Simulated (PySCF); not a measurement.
**Assignment exercise: C6H18Al2O2**

Geometry:
```
atom   x (Å)   y (Å)   z (Å)
 Al1  -0.415  -0.700  -1.179
  C2  -1.626   0.303  -2.350
  C3   0.183  -2.517  -1.602
  O4  -0.910  -0.511   0.615
  C5  -2.081  -0.921   1.273
 Al6   0.431   0.658   1.192
  C7  -0.279   2.468   1.445
  C8   1.644  -0.179   2.484
  O9   0.993   0.366  -0.567
 C10   2.124   0.853  -1.242
 H11  -2.584  -0.224  -2.507
 H12  -1.194   0.460  -3.354
 H13  -1.863   1.298  -1.939
 H14  -0.665  -3.215  -1.707
 H15   0.849  -2.924  -0.823
 H16   0.733  -2.559  -2.558
 H17  -2.900  -0.200   1.115
 H18  -1.900  -1.012   2.356
 H19  -2.405  -1.907   0.903
 H20  -0.869   2.554   2.375
 H21   0.524   3.222   1.519
 H22  -0.936   2.771   0.613
 H23   1.927  -1.201   2.181
 H24   1.192  -0.249   3.488
 H25   2.577   0.397   2.607
 H26   1.943   1.866  -1.640
 H27   2.991   0.892  -0.563
 H28   2.385   0.190  -2.082
```

How the numbers were obtained: shieldings: GIAO B3LYP/pcSseg-1 (pcSseg-2 on Al), PBE0-D3(BJ)/def2-SVP geometry, in PySCF 2.14 (in vacuum, a single conformation, rapidly exchanging positions averaged, non-relativistic).

Scale: ¹³C, ¹H against TMS (reference shieldings calculated alike).

(1) Assign these signals to the numbered atoms. ¹³C{¹H} NMR (computed): δ 50.1 (CH3), -14.2 (CH3).

(2) Assign these signals to the numbered atoms. ¹H NMR (400 MHz, computed): δ 3.52 (s, 6H), -0.70 (s, 12H).

Answers

(1) 
| δ (ppm) | atoms | environment | reason |
| --- | --- | --- | --- |
| 50.1 | C5/C10 | carbon bonded to O, 3 H | – |
| -14.2 | C2/C3/C7/C8 | carbon bonded to Al, 3 H | – |

(2) 
| δ (ppm) | atoms | environment | reason |
| --- | --- | --- | --- |
| 3.52 | H17/H18/H19/H26/H27/H28 | hydrogen on a carbon bonded to O | – |
| -0.70 | H11/H12/H13/H14/H15/H16/H20/H21/H22/H23/H24/H25 | hydrogen on a carbon bonded to Al | – |

Shifts are as computed, not scaled to solution data. Of 1328 compounds with measured shifts, 309 miss one by over three times the rms of a fit or turn the order of signals round; such compounds aren't used in these exercises. Signals without a measured value on file couldn't be tested in this way. Multiplicities follow the n + 1 count of equivalent neighbours, as no J values were calculated; m marks all less simple cases, F and P coupling included.

Run time: the B3LYP/pcSseg-1 Al:pcSseg-2 NMR shielding run behind this (28 atoms in its input) took 42 s (wall time) on 2 threads of Intel Xeon 6975P-C, with a peak memory of 2.3 GiB. The host was shared with other jobs, which can slow a run.
